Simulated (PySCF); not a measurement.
# How the method moves the HOMO and LUMO of `C=C[CH2][AlH2-][NH3+]`

Species: C₃H₁₀AlN.
Geometry (PBE0-D3(BJ)/def2-SVP, Å), atoms numbered from 1 in this order:
```
atom  x, y, z in Å
C1    -1.635    1.089   -0.358
C2    -1.068   -0.052   -0.802
C3    -0.696   -1.231   -0.006
Al4    1.265   -1.084    0.471
N5     1.239    0.878    1.063
H6    -1.828    1.928   -1.030
H7    -2.001    1.181    0.672
H8    -0.772   -0.080   -1.861
H9    -1.277   -1.307    0.929
H10   -0.822   -2.167   -0.574
H11    2.271   -1.024   -0.779
H12    1.725   -1.846    1.807
H13    2.068    1.404    0.786
H14    0.422    1.292    0.582
H15    1.114    1.002    2.068
```

Basis pcSseg-1 throughout (PySCF), one geometry. Geometry: PBE0-D3(BJ)/def2-SVP, one conformer, isolated molecule.

How do the orbital energies, the gap and the dipole change with the method?

```
   method                    kind  HOMO (eV)  LUMO (eV)  gap (eV)  μ (D)  SCF cycles
     BLYP                     GGA      -5.17      -0.69      4.47   4.04          14
    B97-D                     GGA      -5.27      -0.67      4.60   4.06          14
     OPBE                     GGA      -5.29      -0.62      4.67   4.07          14
      PBE                     GGA      -5.33      -0.78      4.55   4.04          14
      KT3                     GGA      -5.35      -0.82      4.53   3.97          14
      KT2                     GGA      -5.38      -0.83      4.55   3.96          15
     BP86                     GGA      -5.43      -0.86      4.58   4.06          14
      LDA                     LDA      -5.50      -1.00      4.49   4.05          14
    B97-2           global hybrid      -6.14       0.13      6.28   4.12          14
    B3LYP           global hybrid      -6.17      -0.14      6.03   4.11          13
     PBE0           global hybrid      -6.39       0.15      6.54   4.13          13
 mPW1PW91           global hybrid      -6.41       0.14      6.55   4.14          13
BHandHLYP           global hybrid      -7.30       0.90      8.20   4.19          12
CAM-B3LYP  range-separated hybrid      -7.63       1.04      8.67   4.18          12
  wB97X-D  range-separated hybrid      -8.18       1.95     10.12   4.17          12
       HF            Hartree–Fock      -8.71       3.02     11.73   4.29          10
  LC-wPBE  range-separated hybrid      -8.96       2.34     11.29   4.27          12
```

The HOMO spans 3.79 eV, from BLYP down to LC-wPBE, and the gap runs from 4.47 eV (BLYP) to 11.73 eV (HF). Over the methods BLYP (0 %), B97-D (0 %), OPBE (0 %), PBE (0 %), KT3 (0 %), KT2 (0 %), BP86 (0 %), LDA (0 %), B97-2 (21 %), B3LYP (20 %), PBE0 (25 %), mPW1PW91 (25 %), BHandHLYP (50 %), HF (100 %), a straight line through the gap against the share of exact exchange rises by 0.72 eV for each 10 % (correlation coefficient 0.999). The dipole ranges from 3.96 D (KT2) to 4.29 D (HF). This basis has no diffuse functions.

Run times: 17 timed runs behind this (inputs of 15 atoms) took 5.1 to 36 s of wall time each (median 18 s), on one thread of Arm Neoverse N1 or Arm Neoverse V1. Among them: HF/pcSseg-1 NMR shielding, 5.1 s; B97-D/pcSseg-1 NMR shielding, 17 s; OPBE/pcSseg-1 NMR shielding, 17 s; BHandHLYP/pcSseg-1 NMR shielding, 21 s; B97-2/pcSseg-1 NMR shielding, 22 s; LC-wPBE/pcSseg-1 NMR shielding, 36 s. This isn't a like-for-like benchmark. The hosts were shared with other jobs, which can slow a run.
